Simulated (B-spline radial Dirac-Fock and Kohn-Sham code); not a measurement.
# X-ray scattering factor of O²⁻

System: oxygen as O²⁻ in the configuration [He] 2s2 2p6, inside a Watson sphere of charge +2 and radius 1.704 Å (a model of the Madelung potential; inside it an electron's potential energy is lowered by 16.9 eV).

Model: configuration-average Dirac-Fock orbitals. Program: a radial finite-basis atomic code. f₀ is the Fourier transform of the spherical electron density, S the Waller-Hartree incoherent function, and s = sin θ/λ. The electron scattering factor follows from the Mott-Bethe formula f_e = 0.023934 Å⁻¹·(Z − f₀)/s².

| s (Å⁻¹) | f₀ | S | f_e (Å) |
| --- | --- | --- | --- |
| 0 | 10.000 | 0.000 | – |
| 0.04 | 9.689 | 0.454 | -25.266 |
| 0.05 | 9.524 | 0.686 | -14.587 |
| 0.06 | 9.330 | 0.948 | -8.844 |
| 0.08 | 8.876 | 1.529 | -3.277 |
| 0.1 | 8.363 | 2.135 | -0.868 |
| 0.13 | 7.550 | 3.007 | 0.638 |
| 0.17 | 6.502 | 4.027 | 1.240 |
| 0.21 | 5.579 | 4.886 | 1.314 |
| 0.27 | 4.465 | 5.921 | 1.161 |
| 0.35 | 3.405 | 6.899 | 0.898 |
| 0.44 | 2.635 | 7.581 | 0.663 |
| 0.56 | 2.050 | 8.090 | 0.454 |
| 0.72 | 1.675 | 8.467 | 0.292 |
| 0.92 | 1.446 | 8.793 | 0.185 |
| 1.17 | 1.243 | 9.127 | 0.118 |
| 1.49 | 1.001 | 9.457 | 0.075 |
| 1.9 | 0.728 | 9.722 | 0.048 |
| 2.42 | 0.471 | 9.886 | 0.031 |
| 3.08 | 0.272 | 9.962 | 0.019 |
| 3.93 | 0.141 | 9.990 | 0.012 |
| 5.01 | 0.067 | 9.998 | 0.008 |
| 6.39 | 0.029 | 10.000 | 0.005 |

f₀ starts at the number of electrons, 10, and has fallen to half at s ≈ 0.24 Å⁻¹. The sum of ⟨r²⟩ over the electrons is 27.34 bohr². For an ion f_e diverges as s goes to zero, because of the net charge.

Values without a named source are computed, but for edge energies of neutral atoms, which are taken from tables.
